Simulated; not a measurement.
The numbers below are computed, except where a source is named.
Valence configurations of the polonium ion Po3+. Code: a radial shooting solver on a logarithmic mesh with Libxc functionals. Model: Dirac Kohn-Sham, PBEsol, spin-unpolarised, spherical densities, point nucleus; open shells fill j = l - 1/2 first. Energies are relative to [Hg] 6p1; eigenvalues in eV.

valence                     E (eV)  e(4f5/2)  e(4f7/2)  e(5d3/2)  e(5d5/2)  e(6p1/2)
[Hg] 6p1                     0.000   -204.62   -198.64   -63.589   -60.095   -32.421
[Xe] 4f14 5d9 6s2 6p2       29.007   -210.91   -204.93   -68.190   -64.564   -34.218
[Xe] 4f13.5 5d10 6s2 6p1.5  85.435   -215.10   -209.04   -67.064   -63.407   -33.492
[Xe] 4f13 5d10 6s2 6p2      175.57   -225.72   -219.58   -70.583   -66.760   -34.546
[Xe] 4f14 5d10 6p3          25.786   -207.81   -201.83   -66.462   -62.928   -34.074
[Xe] 4f14 5d10 6s1 6p2      10.945   -205.82   -199.84   -64.660   -61.150   -33.029
[Xe] 4f13 5d10 6p4          207.12   -229.66   -223.51   -74.137   -70.268   -36.561
[Xe] 4f13.5 5d9 6s2 6p2.5   118.79   -221.89   -215.82   -72.081   -68.287   -35.485
[Xe] 4f14 5d8 6s2 6p3       64.977   -218.07   -212.08   -73.492   -69.726   -36.376
[Xe] 4f14 5d8 6s1 6p4       81.242   -220.00   -214.01   -75.201   -71.411   -37.331

NIST lists [Hg] 6p1 as the ground configuration; this level of theory agrees among the configurations tried. The energies are those of spherical spin-averaged densities, not of single terms.

Timing: 10 timed runs behind this took 0.17 to 0.18 s of wall time each (median 0.18 s), on one thread (processor not recorded).
